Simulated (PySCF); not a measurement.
NbCpOF2, C5H5F2NbO (singlet state).
SMILES: `[O]=[Nb+]1234([F])([F])<-[cH]5[cH]->1[cH]->2[cH-]->3[cH]->45`

The closed-shell ground state was solved at several levels (PySCF, density fitting, gas phase). Isolated species at its PBE0-D3(BJ)/def2-SVP geometry, gas phase. Atoms past krypton carry effective core potentials; spin–orbit coupling is left out.

```tsv
level	basis functions	total energy (Eh)	HOMO (eV)	LUMO (eV)	gap (eV)	dipole (D)
CAM-B3LYP/def2-SVPD	243	-525.0858	-9.04	-0.95	8.09	4.26
KT2/pcSseg-1 (def2-TZVP on Nb)	201	-533.0005	-6.69	-3.00	3.69	3.79
```

Problem. What might PBE0/pcSseg-1 (def2-TZVP on Nb) (201 basis functions) give for the same quantities?

Solution. Total energy -525.1019 Eh, HOMO -7.80 eV, LUMO -2.00 eV, gap 5.80 eV, dipole 3.98 D.

Problem. Over all these levels, which gives the widest orbital gap and which the narrowest?

Solution. CAM-B3LYP/def2-SVPD (range-separated hybrid) has the widest, 8.09 eV, and KT2/pcSseg-1 (def2-TZVP on Nb) (GGA) the narrowest, 3.69 eV. Functional and basis both differ between the two, so the spread mixes both effects.

Problem. How far do the dipole and the HOMO energy spread over the levels?

Solution. The dipole runs from 3.79 to 4.26 D (mean 4.01 D) and the HOMO from -9.04 to -6.69 eV.

Wall time of the runs with 14 atoms in the input: PBE0/pcSseg-1 Nb:def2-TZVP NMR shielding, 1.9 min; KT2/pcSseg-1 Nb:def2-TZVP NMR shielding, 2.4 min; TDDFT CAM-B3LYP/def2-SVPD, 11 min. They ran on one thread of Intel Xeon at 2.5 GHz. The times give a sense of scale, and aren't a controlled comparison. The hosts were shared, so the times are rough.
